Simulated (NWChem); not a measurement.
System: InH$_{3}$OCl$_{2}$; SMILES of its parts O.[Cl][InH][Cl]

The following NWChem deck was run.

```
start job
memory heap 200 mb stack 900 mb global 1100 mb
geometry units angstroms noautoz
  In     0.130240    -0.000037     0.573289
  H      0.416018    -0.000596     2.252581
  Cl    -0.435320     1.954066    -0.657042
  Cl    -0.431227    -1.954171    -0.658915
  O      2.099086     0.002289    -0.666874
  H      1.956682    -0.770093    -1.239126
  H      1.955507     0.774855    -1.238532
end
basis spherical
  In library def2-tzvp
  H library def2-tzvp
  Cl library def2-tzvp
  O library def2-tzvp
end
ecp
  In library def2-ecp
end
dft
  xc hfexch
  iterations 150
  semidirect filesize 400000000
  mulliken
end
task dft energy
```

Output (shortened):

```
             Northwest Computational Chemistry Package (NWChem) 7.3.0
             --------------------------------------------------------

 CS  symmetry detected

                             Geometry "geometry" -> ""
                             -------------------------

 Output coordinates in angstroms (scale by  1.889725989 to convert to a.u.)

  No.       Tag          Charge          X              Y              Z
 ---- ---------------- ---------- -------------- -------------- --------------
    1 In                  49.0000     0.07736045     0.56635745     0.00000000
    2 H                    1.0000     0.60374747     2.18642156     0.00000000
    3 Cl                  17.0000    -0.65882418    -0.57012806     1.95411979
    4 Cl                  17.0000    -0.65882418    -0.57012806    -1.95411979
    5 O                    8.0000     1.84545290    -0.94632662     0.00000000
    6 H                    1.0000     1.62099466    -1.49148494    -0.77247423
    7 H                    1.0000     1.62099466    -1.49148494     0.77247423

 Effective nuclear repulsion energy (a.u.)     605.6996283602

      Symmetry information
      --------------------

 Group name             Cs
 Group number              2
 Group order               2
 No. of unique centers     5

 Summary of "ao basis" -> "ao basis" (spherical)
 ------------------------------------------------------------------------------
       Tag                 Description            Shells   Functions and Types
 ---------------- ------------------------------  ------  ---------------------
 In                        def2-tzvp                16       50   6s5p3d2f
 H                         def2-tzvp                 4        6   3s1p
 Cl                        def2-tzvp                13       37   5s5p2d1f
 O                         def2-tzvp                11       31   5s3p2d1f

      Symmetry analysis of basis
      --------------------------

        a'        102
        a"         71

            General Information
            -------------------
          SCF calculation type: DFT
          Wavefunction type:  closed shell.
          No. of atoms     :     7
          No. of electrons :    66
           Alpha electrons :    33
            Beta electrons :    33
          Charge           :     0
          Spin multiplicity:     1
          Use of symmetry is: on ; symmetry adaption is: on
          Maximum number of iterations: 150
          AO basis - number of functions:   173
                     number of shells:    65
          Convergence on energy requested:  1.00D-06
          Convergence on density requested:  1.00D-05
          Convergence on gradient requested:  5.00D-04

              XC Information
              --------------
                     Hartree-Fock (Exact) Exchange  1.000

      Superposition of Atomic Density Guess
      -------------------------------------

 Sum of atomic energies:       -1213.29853189

      Non-variational initial energy
      ------------------------------

 Total energy =   -1184.991912
 1-e energy   =   -2353.904380
 2-e energy   =     845.786200
 HOMO         =      -0.389105
 LUMO         =      -0.017995

      Symmetry analysis of molecular orbitals - initial
      -------------------------------------------------

  Numbering of irreducible representations:

     1 a'          2 a"

  Orbital symmetries:

     1 a"          2 a'          3 a'          4 a'          5 a"
     6 a'          7 a"          8 a'          9 a"         10 a'
    11 a"         12 a'         13 a'         14 a"         15 a'
    16 a'         17 a'         18 a"         19 a'         20 a'
    21 a"         22 a'         23 a"         24 a"         25 a'
    26 a'         27 a'         28 a"         29 a'         30 a"
    31 a'         32 a"         33 a'         34 a'         35 a'
    36 a"         37 a'         38 a'         39 a'         40 a"
    41 a"         42 a'         43 a'

------------------------------------------------------------
EAF file 0: "./job.aoints.0" size=204472320 bytes
------------------------------------------------------------
               write      read    awrite     aread      wait
               -----      ----    ------     -----      ----
     calls:      390         0         0         0         0
   data(b): 2.04e+08  0.00e+00  0.00e+00  0.00e+00
   time(s): 0.00e+00  0.00e+00  0.00e+00  0.00e+00  0.00e+00
rate(mb/s): 0.00e+00  0.00e+00
------------------------------------------------------------

     ---------------------------------------------
      Total Density - Mulliken Population Analysis
     ---------------------------------------------

    Atom       Charge   Shell Charges
 -----------   ------   -------------------------------------------------------
    1 In  21    19.79   0.39 -0.81  1.55  0.87  0.69  0.34 -0.41  6.37  0.38  0.24  0.05  8.91  1.08  0.09  0.05  0.00
    2 H    1     1.06   0.19  0.51  0.35  0.01
    3 Cl  17    17.64   2.01  0.45  1.52  1.12  0.87  4.19  1.68  1.13  3.03  1.64  0.00  0.01  0.00
    4 Cl  17    17.64   2.01  0.45  1.52  1.12  0.87  4.19  1.68  1.13  3.03  1.64  0.00  0.01  0.00
    5 O    8     8.78   0.79  1.18  0.59  0.93  0.26  1.97  2.15  0.90  0.00  0.01  0.00
    6 H    1     0.54   0.19  0.25  0.06  0.04
    7 H    1     0.54   0.19  0.25  0.06  0.04

   convergence    iter        energy       DeltaE   RMS-Dens  Diis-err
 ---------------- ----- ----------------- --------- --------- ---------
 d= 0,ls=0.0,diis     1  -1184.9375498593 -1.51D+03  3.69D-03  4.69D-01
 d= 0,ls=0.0,diis     2  -1184.9961913749 -5.86D-02  1.53D-03  1.15D-01
 d= 0,ls=0.0,diis     3  -1185.0071585382 -1.10D-02  4.11D-04  3.67D-03
 d= 0,ls=0.0,diis     4  -1185.0078155007 -6.57D-04  1.23D-04  3.27D-04
 d= 0,ls=0.0,diis     5  -1185.0078725341 -5.70D-05  3.88D-05  3.68D-05
  Resetting Diis
 d= 0,ls=0.0,diis     6  -1185.0078792092 -6.68D-06  1.23D-05  2.89D-06
 d= 0,ls=0.0,diis     7  -1185.0078800182 -8.09D-07  3.61D-06  3.83D-07

         Total DFT energy =    -1185.007880018205
      One electron energy =    -2356.164624794076
           Coulomb energy =      928.431951258464
    Exchange-Corr. energy =      -80.401474078476
 Nuclear repulsion energy =      323.126267595883

 Numeric. integr. density =        0.000000000000

                  Occupations of the irreducible representations
                  ----------------------------------------------

                     irrep           alpha         beta
                     --------     --------     --------
                     a'               20.0         20.0
                     a"               13.0         13.0

                       DFT Final Molecular Orbital Analysis
                       ------------------------------------

 Vector   31  Occ=2.000000D+00  E=-4.470023D-01  Symmetry=a"
              MO Center= -6.3D-01, -5.5D-01,  4.9D-13, r^2= 4.9D+00
   Bfn.  Coefficient  Atom+Function         Bfn.  Coefficient  Atom+Function
  ----- ------------  ---------------      ----- ------------  ---------------
    71      0.295591  3 Cl px               108     -0.295591  4 Cl px
    72     -0.227942  3 Cl py               109      0.227942  4 Cl py
    74      0.207766  3 Cl px               111     -0.207766  4 Cl px
    75     -0.163665  3 Cl py               112      0.163665  4 Cl py
    68      0.137097  3 Cl px               105     -0.137097  4 Cl px

 Vector   32  Occ=2.000000D+00  E=-4.378006D-01  Symmetry=a"
              MO Center= -6.3D-01, -5.3D-01,  1.9D-14, r^2= 5.0D+00
   Bfn.  Coefficient  Atom+Function         Bfn.  Coefficient  Atom+Function
  ----- ------------  ---------------      ----- ------------  ---------------
    73      0.316356  3 Cl pz               110      0.316356  4 Cl pz
    76      0.216319  3 Cl pz               113      0.216319  4 Cl pz
    71      0.154413  3 Cl px               108     -0.154413  4 Cl px
    72      0.149979  3 Cl py               109     -0.149979  4 Cl py
    70      0.144993  3 Cl pz               107      0.144993  4 Cl pz

 Vector   33  Occ=2.000000D+00  E=-4.331716D-01  Symmetry=a'
              MO Center= -3.1D-01,  1.3D-01,  1.5D-13, r^2= 5.4D+00
   Bfn.  Coefficient  Atom+Function         Bfn.  Coefficient  Atom+Function
  ----- ------------  ---------------      ----- ------------  ---------------
    72      0.298955  3 Cl py               109      0.298955  4 Cl py
    75      0.206001  3 Cl py               112      0.206001  4 Cl py
    52     -0.181561  2 H  s                 69      0.137525  3 Cl py
   106      0.137525  4 Cl py                24     -0.131705  1 In d  0
    53     -0.126363  2 H  s                 71      0.121135  3 Cl px

 Vector   34  Occ=0.000000D+00  E= 5.403139D-02  Symmetry=a'
              MO Center= -3.7D-01,  1.1D+00,  5.8D-16, r^2= 9.3D+00
   Bfn.  Coefficient  Atom+Function         Bfn.  Coefficient  Atom+Function
  ----- ------------  ---------------      ----- ------------  ---------------
    19      0.965965  1 In px                20     -0.422633  1 In py
    53      0.216246  2 H  s                  6     -0.201637  1 In s
    13      0.186241  1 In px                74     -0.160244  3 Cl px
   111     -0.160244  4 Cl px                10     -0.153729  1 In px
   135     -0.112832  5 O  s                  5     -0.095728  1 In s

 Vector   35  Occ=0.000000D+00  E= 7.264216D-02  Symmetry=a'
              MO Center=  2.5D-01,  2.1D-01, -4.0D-14, r^2= 1.0D+01
   Bfn.  Coefficient  Atom+Function         Bfn.  Coefficient  Atom+Function
  ----- ------------  ---------------      ----- ------------  ---------------
    20      0.983796  1 In py                 6     -0.603322  1 In s
    17     -0.518552  1 In py                 2     -0.364799  1 In s
     5     -0.357280  1 In s                135      0.358373  5 O  s
     1      0.268542  1 In s                 61      0.244230  3 Cl s
    98      0.244230  4 Cl s                 53      0.231750  2 H  s

 Vector   36  Occ=0.000000D+00  E= 8.056441D-02  Symmetry=a"
              MO Center=  3.6D-01,  1.2D+00, -9.0D-14, r^2= 1.2D+01
   Bfn.  Coefficient  Atom+Function         Bfn.  Coefficient  Atom+Function
  ----- ------------  ---------------      ----- ------------  ---------------
    21      1.406647  1 In pz                18     -0.641780  1 In pz
    33      0.287555  1 In d -1              76     -0.224350  3 Cl pz
   113     -0.224350  4 Cl pz                15      0.203986  1 In pz
    35     -0.157019  1 In d  1              60     -0.105850  3 Cl s
    97      0.105850  4 Cl s                 12     -0.095710  1 In pz

------------------------------------------------------------
EAF file 0: "./job.aoints.0" size=344981504 bytes
------------------------------------------------------------
               write      read    awrite     aread      wait
               -----      ----    ------     -----      ----
     calls:      658         6         0      3942      3942
   data(b): 3.45e+08  3.15e+06  0.00e+00  2.07e+09
   time(s): 0.00e+00  0.00e+00  0.00e+00  0.00e+00  0.00e+00
rate(mb/s): 0.00e+00  0.00e+00
------------------------------------------------------------

     ---------------------------------------------
      Total Density - Mulliken Population Analysis
     ---------------------------------------------

    Atom       Charge   Shell Charges
 -----------   ------   -------------------------------------------------------
    1 In  21    20.00   0.38 -0.80  1.53  0.88  0.66  0.18 -0.41  6.39  0.53  0.36  0.03  8.97  1.06  0.16  0.07  0.00
    2 H    1     1.07   0.21  0.55  0.30  0.01
    3 Cl  17    17.53   2.01  0.45  1.52  1.07  0.91  4.18  1.69  1.07  2.88  1.73  0.00  0.02  0.00
    4 Cl  17    17.53   2.01  0.45  1.52  1.07  0.91  4.18  1.69  1.07  2.88  1.73  0.00  0.02  0.00
    5 O    8     8.68   0.79  1.18  0.56  0.96  0.29  1.86  2.10  0.91  0.00  0.02  0.00
    6 H    1     0.60   0.24  0.30  0.03  0.04
    7 H    1     0.60   0.24  0.30  0.03  0.04

     -------------------------------------------
      Total Density - Lowdin Population Analysis
     -------------------------------------------

    Atom       Charge   Shell Charges
 -----------   ------   -------------------------------------------------------
    1 In  21    21.07   0.00  0.03  0.82  1.05  0.47  0.34  0.05  5.55  0.84  0.68  0.24  8.46  1.56  0.70  0.25  0.00
    2 H    1     1.10   0.22  0.48  0.38  0.02
    3 Cl  17    17.04   1.98  0.85  1.14  0.90  0.80  3.93  1.90  1.23  2.56  1.73  0.00  0.02  0.00
    4 Cl  17    17.04   1.98  0.85  1.14  0.90  0.80  3.93  1.90  1.23  2.56  1.73  0.00  0.02  0.00
    5 O    8     8.14   0.87  1.09  0.53  0.60  0.30  1.73  2.00  0.98  0.00  0.03  0.00
    6 H    1     0.80   0.24  0.30  0.10  0.16
    7 H    1     0.80   0.24  0.30  0.10  0.16

     Multipole analysis of the density
     ---------------------------------

     L   x y z        total         alpha         beta         nuclear
     -   - - -        -----         -----         ----         -------
     0   0 0 0     -0.000000    -33.000000    -33.000000     66.000000

     1   1 0 0      1.083104      2.588213      2.588213     -4.093321
     1   0 1 0     -0.036219     14.965536     14.965536    -29.967291
     1   0 0 1      0.000000      0.000000      0.000000      0.000000

     2   2 0 0    -41.568001   -106.040809   -106.040809    170.513618
     2   1 1 0     -4.727192      4.413522      4.413522    -13.554236
     2   1 0 1     -0.000000     -0.000000     -0.000000      0.000000
     2   0 2 0    -38.928044    -80.495844    -80.495844    122.063644
     2   0 1 1     -0.000000     -0.000000     -0.000000      0.000000
     2   0 0 2    -48.793118   -258.346435   -258.346435    467.899752
```

Level: Hartree-Fock/def2-TZVP with def2 effective core potentials on In. Coordinates come from a PBE0/def2-SVP optimisation. def2 effective core potentials on In; no spin-orbit coupling.
